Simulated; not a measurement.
Polarisabilities and homonuclear dispersion coefficients (atomic units). Calculated with a radial shooting solver on a logarithmic mesh with Libxc functionals: scalar-relativistic Kohn-Sham, LDA (Slater exchange, Perdew-Wang correlation), spin-polarised, spherical densities, finite nucleus; open shells are filled with parallel spins first (spin-orbit coupling, left out, can overturn this in heavy ions); Fermi nuclear charge, rms radius of each element as measured or else 0.836 A^(1/3) + 0.57 fm. Response by self-consistent Sternheimer equations with the Hartree and adiabatic LDA kernel, the relativistic mass of each level held fixed and spin-orbit coupling left out. For heavy and open-shell atoms this level of theory can miss by tens of per cent. "Uncoupled" leaves out the induced potential. Quadrupole and octupole values are given only where no p, d or f shell is open.

[
 {"species": "Ge3+", "configuration": "[Ar] 3d10 4s1", "alpha1 (bohr^3)": "5.645", "alpha1, uncoupled": "7.559", "alpha2 (bohr^5)": "10.82", "alpha3 (bohr^7)": "46.10", "C6": "13.65", "C8": "167.7", "recommended alpha1": "-"},
 {"species": "Nd", "configuration": "[Xe] 4f4 6s2", "alpha1 (bohr^3)": "188.8", "alpha1, uncoupled": "417.5", "alpha2 (bohr^5)": "-", "alpha3 (bohr^7)": "-", "C6": "3125", "C8": "-", "recommended alpha1": "208 +/- 20"},
 {"species": "Fr", "configuration": "[Rn] 7s1", "alpha1 (bohr^3)": "288.0", "alpha1, uncoupled": "346.6", "alpha2 (bohr^5)": "9538", "alpha3 (bohr^7)": "307000", "C6": "4611", "C8": "768500", "recommended alpha1": "317.8 +/- 2.4"},
 {"species": "Lr+", "configuration": "[Rn] 5f14 7s2", "alpha1 (bohr^3)": "45.87", "alpha1, uncoupled": "79.48", "alpha2 (bohr^5)": "640.3", "alpha3 (bohr^7)": "6281", "C6": "466.9", "C8": "26790", "recommended alpha1": "-"},
 {"species": "Bh3+", "configuration": "[Rn] 5f14 6d4", "alpha1 (bohr^3)": "10.63", "alpha1, uncoupled": "16.67", "alpha2 (bohr^5)": "-", "alpha3 (bohr^7)": "-", "C6": "75.20", "C8": "-", "recommended alpha1": "-"},
 {"species": "Si", "configuration": "[Ne] 3s2 3p2", "alpha1 (bohr^3)": "41.93", "alpha1, uncoupled": "62.11", "alpha2 (bohr^5)": "-", "alpha3 (bohr^7)": "-", "C6": "343.2", "C8": "-", "recommended alpha1": "37.3 +/- 0.7"},
 {"species": "Cf3+", "configuration": "[Rn] 5f9", "alpha1 (bohr^3)": "7.644", "alpha1, uncoupled": "16.72", "alpha2 (bohr^5)": "-", "alpha3 (bohr^7)": "-", "C6": "54.53", "C8": "-", "recommended alpha1": "-"},
 {"species": "Lu+", "configuration": "[Xe] 4f14 6s2", "alpha1 (bohr^3)": "55.40", "alpha1, uncoupled": "98.98", "alpha2 (bohr^5)": "882.1", "alpha3 (bohr^7)": "7878", "C6": "539.4", "C8": "33300", "recommended alpha1": "-"},
 {"species": "Md+", "configuration": "[Rn] 5f13 7s1", "alpha1 (bohr^3)": "43.35", "alpha1, uncoupled": "69.91", "alpha2 (bohr^5)": "-", "alpha3 (bohr^7)": "-", "C6": "363.4", "C8": "-", "recommended alpha1": "-"}
]

Recommended values: Schwerdtfeger and Nagle, table of static dipole polarisabilities (2023 update), measured or computed.

Timing: 9 timed runs behind this took 0.85 to 6.3 s of wall time each (median 3.8 s), on one thread (processor not recorded).
